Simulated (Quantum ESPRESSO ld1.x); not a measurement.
All-electron atom: neutral thorium in [Rn] 6d1 7s2 6f1 (not the ground configuration). Method: scalar-relativistic Kohn-Sham, LDA (Slater exchange, Perdew-Zunger correlation), spin-polarised, spherical densities, point nucleus; open shells are filled with parallel spins first; computed with ld1.x of Quantum ESPRESSO 7.5.

Unscreened Slater integrals over Kohn-Sham orbitals (cm^-1). They are taken over the spin-up orbitals.

F0(6f,6f): 12551
F2(6f,6f): 6914.9
F4(6f,6f): 4612.4
F6(6f,6f): 3413.7
F0(6f,6d): 15890
F2(6f,6d): 1275.6
F4(6f,6d): 318.73
G1(6f,6d): 229.66
G3(6f,6d): 149.81
G5(6f,6d): 108.30
F0(6f,7s): 15854
G3(6f,7s): 368.38
F0(6f,6p): 15932
F2(6f,6p): 593.71
G2(6f,6p): 26.161
G4(6f,6p): 23.980
F0(6d,6d): 69684
F2(6d,6d): 36980
F4(6d,6d): 24660
F0(6d,7s): 59185
G2(6d,7s): 22130
F0(6d,6p): 81544
F2(6d,6p): 38170
G1(6d,6p): 40485
G3(6d,6p): 25480
F0(7s,7s): 53523
F0(7s,6p): 64812
G1(7s,6p): 6813.7
F0(6p,6p): 105960
F2(6p,6p): 57962

Derived for the open shells (J is the average intra-shell exchange parameter used in DFT+U). 6d: Racah B = F2/49 - 5 F4/441 = 475.1 cm^-1, C = 35 F4/441 = 1957 cm^-1, C/B = 4.12, F4/F2 = 0.667, J = (F2 + F4)/14 = 4403 cm^-1. 6f: F4/F2 = 0.667, F6/F2 = 0.494, J = (286 F2 + 195 F4 + 250 F6)/6435 = 579.7 cm^-1.

Cost: the run behind this took 1.1 s on one thread (processor not recorded).
